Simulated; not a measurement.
All-electron atom: neutral neptunium in [Rn] 5f(5/2: 4, 7/2: 0) 7s2 7p(1/2: 1, 3/2: 0) (not the ground configuration). Calculated with a radial shooting solver on a logarithmic mesh with Libxc functionals: Dirac Kohn-Sham, PBE, spin-unpolarised, spherical densities, finite nucleus; Fermi nuclear charge, rms radius 5.7436 fm.

Normalised radial functions P(r) = r R(r) (large component), r in bohr:

r,5d5/2,5f5/2,5f7/2
0.001462,0.0000,0.0000,0.0000
0.0024,0.0002,0.0000,0.0000
0.003973,0.0008,0.0000,0.0000
0.006524,0.0031,0.0000,0.0000
0.01071,0.0116,0.0002,0.0001
0.01774,0.0410,0.0011,0.0009
0.02912,0.1240,0.0057,0.0049
0.04782,0.2998,0.0262,0.0234
0.07917,0.4843,0.1004,0.0929
0.13,0.2591,0.2730,0.2592
0.2152,-0.5177,0.4461,0.4347
0.3534,-0.4499,0.2278,0.2378
0.5803,0.8727,-0.4611,-0.4305
0.9606,1.1185,-0.9037,-0.8845
1.577,0.3432,-0.6964,-0.7034
2.59,0.0263,-0.3023,-0.3193
4.288,0.0003,-0.0765,-0.0875
7.041,0.0000,-0.0095,-0.0124
11.66,0.0000,-0.0003,-0.0005
19.14,0.0000,0.0000,0.0000

5d5/2: eigenvalue -102.31 eV, 2 radial nodes at r = 0.156, 0.425 bohr, <r> = 0.875 bohr, 90 % of the charge inside 1.27 bohr. 5f5/2: eigenvalue -6.497 eV, 1 radial node at r = 0.425 bohr, <r> = 1.38 bohr, 90 % of the charge inside 2.24 bohr. 5f7/2 (empty): eigenvalue -5.530 eV, 1 radial node at r = 0.432 bohr, <r> = 1.43 bohr, 90 % of the charge inside 2.32 bohr.

Timing: the run behind this took 0.18 s of wall time on one thread (processor not recorded).
